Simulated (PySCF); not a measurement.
## Computed properties of C4H7NSi, SMILES C1=C[SiH2]C=NC1

C₄H₇NSi, SMILES C1=C[SiH2]C=NC1. Geometry: PBE0-D3(BJ)/def2-SVP. The structure was generated by enumeration, and PubChem lists no compound with its InChIKey, so it may never have been made. Other conformers were not sampled. All values are computed for the isolated molecule unless a solvent is named; none is compared with measurement here.

**Structure.** The optimised structure has Cs symmetry. All 33 harmonic modes at PBE0-D3(BJ)/def2-SVP (PySCF) are real, so it is a minimum. With heavy atoms numbered as in [CH:1]1=[CH:2][SiH2:3][CH:4]=[N:5][CH2:6]1, the shortest bond between them is C4–N5 at 1.273 Å and the longest Si3–C4 at 1.895 Å.

**Vibrations.** The strongest infrared lines (harmonic, unscaled, degenerate partners summed) lie at 2218 cm⁻¹ (129 km/mol, H 98 %), 963 cm⁻¹ (122 km/mol, H 96 %), 2209 cm⁻¹ (119 km/mol, H 96 %). The softest mode is at 80 cm⁻¹ and the zero-point energy is 62.4 kcal/mol.

**Electronic structure.** CAM-B3LYP/def2-TZVP (PySCF) places the frontier levels at -8.06 and 0.44 eV, a gap of 8.50 eV, and gives a dipole moment of 1.47 D and a mean polarisability of 76.0 bohr³. PBE/def2-TZVP (PySCF) at the same geometry gives -5.32 and -1.85 eV, so its gap is 5.03 eV narrower. An orbital gap is neither the optical nor the fundamental gap.

**Excitations.** TDA-ωB97X/def2-SVPD (PySCF) has S1 at 4.22 eV (294 nm, f = 0.000, dark); the most intense of the 10 singlets computed lies at 7.22 eV (f = 0.19). T1 (TDA) is at 3.41 eV, 0.81 eV under S1. TDA-PBE/def2-SVPD (PySCF) puts S1 at 3.77 eV. No vertical singlet excitation falls in the visible range (under 3.1 eV).

**NMR.** GIAO shifts at HF/pcSseg-1 (PySCF) (non-relativistic, atoms alike by connectivity averaged): ¹³C from 54.8 to 182.0 ppm against TMS; ¹H from 4.4 to 9.4 ppm against TMS; ²⁹Si at -78.2 ppm against TMS.

**Solvation.** SMD-PBE0/def2-SVP (PySCF) gives -2.6 kcal/mol in water, -4.4 kcal/mol in dichloromethane, -3.7 kcal/mol in chlorobenzene (1 M in both phases, gas-phase geometry); of these solvents dichloromethane holds the molecule best.
